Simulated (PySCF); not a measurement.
## Structure and vertical S1–T1 gap

Computed with PySCF, TDA CAM-B3LYP/def2-TZVP excited states, vertical, gas phase. Geometry: PBE0-D3(BJ)/def2-SVP.

Each molecule in one low-energy conformer. The parent is N#CCCCCCl.

Scalar relativity is left out, which matters for the atoms heavier than Zn.

Question: Order by vertical S1–T1 gap, lowest first.
A. N#CCCCCF
B. N#CCCCCCl
C. N#CCCCCBr

Answer: C (0.73 eV), B (1.24 eV), A (1.35 eV).

All values:
| molecule | change | S1 (eV) | S1 from | f(S1) | T1 (eV) | T1 from | S1 − T1 (eV) | S0–T1 spin-orbit coupling (cm⁻¹) | S1–T1 spin-orbit coupling (cm⁻¹) |
| --- | --- | --- | --- | --- | --- | --- | --- | --- | --- |
| N#CCCCCCl | base | 7.55 | HOMO→LUMO+1 | 0.001 | 6.31 | HOMO−2→LUMO+2 / HOMO−3→LUMO+3 | 1.24 | 1.04 | 1.07 |
| N#CCCCCF | Cl replaced by F | 7.67 | HOMO→LUMO / HOMO−1→LUMO+1 | 0.000 | 6.31 | HOMO→LUMO+1 | 1.35 | 0.42 | 0.67 |
| N#CCCCCBr | Cl replaced by Br | 6.38 | HOMO→LUMO | 0.001 | 5.65 | HOMO→LUMO | 0.73 | 945.69 | 99.42 |

Timing: 3 timed runs behind this (inputs of 15 atoms) took 60 to 99 s of wall time each, on one thread of Arm Neoverse V1 or Arm Neoverse V2. The hosts were shared with other jobs, which can slow a run.
